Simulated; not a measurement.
The numbers below are computed, except where a source is named.
All-electron atom: the copper ion Cu4+ in [Ne] 3s1.5 3p6 3d7.5 (fractional occupations, a model configuration).

Code: a radial shooting solver on a logarithmic mesh with Libxc functionals. Model: Dirac Kohn-Sham, PBE, spin-unpolarised, spherical densities, finite nucleus; open shells fill j = l - 1/2 first; Fermi nuclear charge, rms radius 3.8823 fm.

Energy parts (eV):
part                       energy
total                  -44847.687
kinetic                 45628.694
electron-nucleus      -106362.542
Hartree                 17664.184
exchange-correlation    -1778.024

Orbitals (lengths in bohr, moments of r in powers of bohr; <r^-3> diverges for s and p1/2; r(90%) holds 90 % of the orbital's charge):
1s1/2: occ. 2; eigenvalue (eV) -8922.558; r(90%) 0.0931; <1/r> 29.16; <r^4> 0.00003438; small-component weight 1.09e-02
2s1/2: occ. 2; eigenvalue (eV) -1135.314; r(90%) 0.364; <1/r> 6.360; <r^4> 0.007396; small-component weight 2.07e-03
2p1/2: occ. 2; eigenvalue (eV) -1003.639; r(90%) 0.334; <1/r> 6.314; <r^4> 0.005322; small-component weight 2.06e-03
2p3/2: occ. 4; eigenvalue (eV) -983.1368; r(90%) 0.339; <r^-3> 685.2; <1/r> 6.174; <r^4> 0.005616; small-component weight 2.02e-03
3s1/2: occ. 1.5; eigenvalue (eV) -184.3119; r(90%) 1.04; <1/r> 2.039; <r^4> 0.5048; small-component weight 4.72e-04
3p1/2: occ. 2; eigenvalue (eV) -143.0058; r(90%) 1.10; <1/r> 1.919; <r^4> 0.6280; small-component weight 4.30e-04
3p3/2: occ. 4; eigenvalue (eV) -140.2738; r(90%) 1.12; <r^-3> 92.02; <1/r> 1.886; <r^4> 0.6602; small-component weight 4.21e-04
3d3/2: occ. 4; eigenvalue (eV) -71.6196; r(90%) 1.33; <r^-3> 10.04; <1/r> 1.601; <r^4> 1.396; small-component weight 3.18e-04
3d5/2: occ. 3.5; eigenvalue (eV) -71.2589; r(90%) 1.34; <r^-3> 9.825; <1/r> 1.594; <r^4> 1.419; small-component weight 3.16e-04
4s1/2: occ. 0; eigenvalue (eV) -48.2628; r(90%) 2.75; <1/r> 0.6997; <r^4> 24.26; small-component weight 9.05e-05
4p1/2: occ. 0; eigenvalue (eV) -38.6855; r(90%) 3.08; <1/r> 0.6219; <r^4> 38.38; small-component weight 7.53e-05
4p3/2: occ. 0; eigenvalue (eV) -38.3387; r(90%) 3.11; <r^-3> 11.78; <1/r> 0.6159; <r^4> 39.64; small-component weight 7.45e-05

The highest occupied level is 3d5/2 at -71.259 eV. The density falls to 0.001 e/bohr^3 at r = 2.44 bohr.

The run behind this took 0.1 s on one thread (processor not recorded).
